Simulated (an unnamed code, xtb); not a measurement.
One start relaxed at several levels (xtb for GFN2-xTB, else the unnamed code in def2-TZVP; the unnamed code runs restricted): [H9Si4]+ (intended: bonds 9 H–Si, 3 Si–Si), every atom displaced at random, sigma 0.20 A.

```xyz
13

Si    -1.4819     2.3490    -1.2925
Si    -1.3217     0.9125    -0.7429
Si     0.8023    -0.5261     0.1649
Si     1.3189    -2.0435     1.1347
H     -0.0445     3.6066    -2.1004
H     -2.1395     3.4764    -1.3670
H     -1.8697     0.6468     0.5155
H     -1.6172    -0.5438    -1.4740
H      1.6498    -0.5480    -1.1257
H      1.7912     0.7701     0.5989
H      1.1193    -1.9906     2.9333
H     -0.4148    -2.7652     1.6221
H      2.2076    -3.3441     1.1329
```
Charge +1, spin multiplicity 1.

Bonds are judged by distance (1.2 times the sum of covalent radii, 1.32 for bridging hydrogen, 1.5 where pieces are held stiffly; atoms across a flat four-ring of two O, N, S or halogen bridges, and doubly bridged s-block atoms, are not joined).

```
level         first stationary point  lowering from it (kcal/mol)                        final structure  point group  Si–Si bonds (Å)  Si–H bonds (Å)  lowest mode (cm⁻¹)  rough cost (core-s, shared machine)
------------  ----------------------  ---------------------------  -------------------------------------  -----------  ---------------  --------------  ------------------  -----------------------------------
GFN2-xTB                     minimum                          0.0                             same bonds           Cs   2.344 to 2.381  1.459 to 1.478                  21                                    -
PBE                          minimum                          0.0  formed Si–H (bonds: 10 H–Si, 3 Si–Si)           C1   2.326 to 2.371  1.484 to 1.692                  66                                  500
B3LYP (VWN5)                 minimum                          0.0  formed Si–H (bonds: 10 H–Si, 3 Si–Si)           C1   2.329 to 2.377  1.471 to 1.686                  71                                  900
```
